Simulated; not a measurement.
`[AlH2][CH2][SiH2][SeH]` + HCl → `Cl[SiH2][SeH]` + `[CH3][AlH2]`  (ligand exchange at the Si–C bond)

Calculated with an electronic-structure code (gas phase, PBE0-D4/def2-TZVP geometries, no zero-point term in ΔE). CBS: MP2 limit from def2 TZ/QZ plus the TZ coupled-cluster correction, frozen cores. This one scheme is used for every species. DFT in def2-TZVPP. B3LYP here is the variant with VWN-RPA as its local correlation; programs differ in this. For Se outer-core shells are correlated without core-valence functions, which leaves a few kJ/mol of doubt a bond. Scalar relativity is left out up to krypton. Each species was taken in one conformer, which may not be the lowest. Close contacts that the SMILES don't draw, and that count in the energies: Se···Al 2.70 Å in `[AlH2][CH2][SiH2][SeH]`.

`[AlH2][CH2][SiH2][SeH]`:

Z-matrix (Å, degrees):
```
Al
Si 1 2.899
Se 1 2.705 2 49.7
C 1 2.010 2 38.7 3 -158.2
H 1 1.590 2 130.1 3 -72.0
H 1 1.592 2 105.4 3 89.7
H 2 1.483 1 107.0 3 -94.0
H 2 1.486 1 142.5 3 78.1
H 3 1.471 1 92.1 2 -92.0
H 4 1.093 1 110.3 2 116.5
H 4 1.092 1 114.6 2 -119.5
```

HCl:

Z-matrix (Å, degrees):
```
Cl
H 1 1.279
```

`Cl[SiH2][SeH]`:

Z-matrix (Å, degrees):
```
Si
Se 1 2.271
Cl 1 2.048 2 106.0
H 1 1.481 2 111.7 3 -118.0
H 1 1.481 2 111.8 3 118.0
H 2 1.471 1 91.4 3 179.2
```

`[CH3][AlH2]`:

Z-matrix (Å, degrees):
```
C
Al 1 1.950
H 1 1.093 2 112.5
H 1 1.093 2 112.6 3 123.1
H 1 1.097 2 109.5 3 -118.4
H 2 1.590 1 120.6 3 29.8
H 2 1.590 1 120.6 3 -151.5
```

Task: Is it downhill or uphill in electronic energy at CCSD(T)/CBS, and by how much? (Estimate.)

Result: Computed: Downhill: ΔE = -38.0 kJ/mol.

Task: What do these levels give: revPBE-D4, B3LYP-D4, r2SCAN0-D4, BHLYP-D4, CAM-B3LYP-D4, ωB97X-V, B2PLYP, revPBE, BHLYP, HF/def2-SVP, CCSD/def2-SVP, SCS-MP2/def2-QZVPP? (Best estimate.)

Result: The calculation gave: revPBE-D4 -30.2, B3LYP-D4 -46.0, r2SCAN0-D4 -37.1, BHLYP-D4 -48.4, CAM-B3LYP-D4 -47.9, ωB97X-V -41.8, B2PLYP -50.9, revPBE -45.4, BHLYP -60.1, HF/def2-SVP -69.0, CCSD/def2-SVP -39.3, SCS-MP2/def2-QZVPP -45.2 kJ/mol.

Largest T1 diagnostic among the species: 0.010.

In def2-TZVPP, CCSD(T) changes the Hartree–Fock value by +39.9 kJ/mol (the triples alone add +5.5 kJ/mol) and MP2 changes it by +38.4 kJ/mol. At CCSD(T), def2-SVP lies +3.5 kJ/mol from the extrapolated value and def2-TZVPP +3.1 kJ/mol. The D4 term adds +12.1 kJ/mol with B3LYP and +6.7 kJ/mol with PBE0; it sums over pairs of atoms, weighted by their polarisabilities, and B3LYP, whose exchange is more repulsive, gets the larger term.

Wall times of runs on species here (2 to 11 atoms): revPBE-D4/def2-TZVPP single point (4 runs), 0.2 to 2.5 s each on 2 to 4 threads; PBE0-D4/def2-TZVPP single point (4 runs), 0.2 to 3.1 s each on 2 to 4 threads; CAM-B3LYP-D4/def2-TZVPP single point (4 runs), 0.25 to 4.7 s each on 2 to 4 threads; wB97X-V/def2-TZVPP single point (4 runs), 0.6 to 7.5 s each on 2 to 4 threads; MP2/def2-QZVPP single point (2 runs), 19 to 21 s each on 2 to 4 threads; CCSD(T)/def2-QZVPP single point (2 runs), 0.95 s to 6.2 min each on 2 threads. The processor was AMD EPYC 7R13 (where recorded). Some hosts were shared, so the times are rough. The program was a development build.
